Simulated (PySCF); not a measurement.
**Identify the compound**

The spectra below were simulated for a compound C$_{6}$H$_{8}$O.

¹H NMR (400 MHz, computed): δ 7.42 (m, 1H), 6.57 (m, 1H), 6.32 (m, 1H), 2.73 (q, 2H), 1.21 (t, 3H).

¹³C{¹H} NMR (computed): δ 163.8, 145.2, 117.6, 112.2, 26.9, 19.1.

[PySCF 2.14.0 with density-fitted response routines: GFN2-xTB structure; GIAO PBE0/pcSseg-1 shieldings; no solvent; one conformer; non-relativistic Hamiltonian; one averaged value for each set of equivalent atoms]

δ = σ(ref) − σ, references computed at the same level: ¹H, ¹³C against TMS.

Problem. Which of these isomers gave the spectra?
A. CCc1ccco1
B. C=C1COCC1=C
C. C=C[C@@H]1C=COC1
D. COC1=CCC=C1

Solution. A. 

Rings plus π bonds: 3 (1 ring in the answer). 6 carbon signals for 6 carbons: no two carbons are equivalent. Carbon types of the structure: 1 × C, 3 × CH, 1 × CH2, 1 × CH3, which accounts for all hydrogens. δC 163.8: substituted aromatic carbon next to the ring oxygen. δC 145.2: aromatic CH next to the ring oxygen. δC 117.6, 112.2: aromatic CH. δC 26.9: sp3 CH2 on an aromatic ring; saturated and bonded to C and H only. δH 2.73: hydrogen on an sp3 CH2 on an aromatic ring; benzylic-type position, deshielded by the ring.

The others: C=C[C@@H]1C=COC1 would give 8 signals for carbon-bound and other non-exchanging H, not 5; C=C1COCC1=C would give 3 carbon signals, not 6; COC1=CCC=C1 has carbons computed at 171.5, 142.1, 138.3, 101.0, 57.6, 41.9.

Shifts are as computed. Against solution values, carbons near 30 ppm lie about +3 ppm off and those near 130 ppm about +5 ppm. Of 1211 compounds with measured shifts, 218 miss one by over three times the rms of a fit or turn the order of signals round; such compounds aren't used in these exercises. Multiplicities follow the n + 1 count of equivalent neighbours, as no J values were calculated; m marks all less simple cases, F and P coupling included.

Timing: 4 timed runs behind this (PBE0/pcSseg-1 NMR shielding; inputs of 15 atoms) took 15 to 33 s of wall time each, on one thread of Arm Neoverse N1 or Arm Neoverse V1 (where recorded). Some hosts were shared, so the times are rough.
